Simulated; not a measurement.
All-electron atom: Cf4+ in [Xe] 4f14 5d10 5f8 6s1 6p6 6d1 (not the ground configuration).

All-electron calculation, non-relativistic Kohn-Sham, PBEsol, spin-unpolarised, spherical densities, point nucleus; relativity is left out, which matters for an element this heavy. Program: a radial shooting solver on a logarithmic mesh with Libxc functionals.

Energy parts (hartree):
| part | energy |
|---|---|
| total | -29811.2725 |
| kinetic | 29805.2277 |
| electron-nucleus | -70573.7283 |
| Hartree | 11432.8251 |
| exchange-correlation | -475.5971 |

Orbitals (lengths in bohr, moments of r in powers of bohr):
orbital  occ.  eigenvalue (hartree)      <r^2>
1s          2             -4210.326  0.0003178
2s          2             -741.1710   0.004857
2p          6             -718.7605   0.003559
3s          2             -191.9663    0.02898
3p          6             -180.8376    0.02635
3d         10             -160.0233    0.01981
4s          2             -51.28169     0.1274
4p          6             -46.02603     0.1269
4d         10             -36.18898     0.1239
4f         14             -22.46125     0.1121
5s          2             -12.57088     0.5179
5p          6             -10.44545     0.5579
5d         10              -6.67606     0.6712
5f          8              -2.22271      1.186
6s          1              -2.98079      2.426
6p          6              -2.34540      2.928
6d          1              -1.38316      4.776

The highest occupied level is 6d at -37.638 eV. The density falls to 0.001 e/bohr^3 at r = 3.46 bohr. Virial ratio -V/T = 2.00020. Summed over all electrons, <r^2> = 49.62 bohr^2, which gives a Langevin (diamagnetic) susceptibility term of -39.3 x 10^-6 cm^3/mol.

Run time: the calculation behind this took 0.2 s (wall time) on one thread of Arm Neoverse N1. The host was shared, so the time is rough.
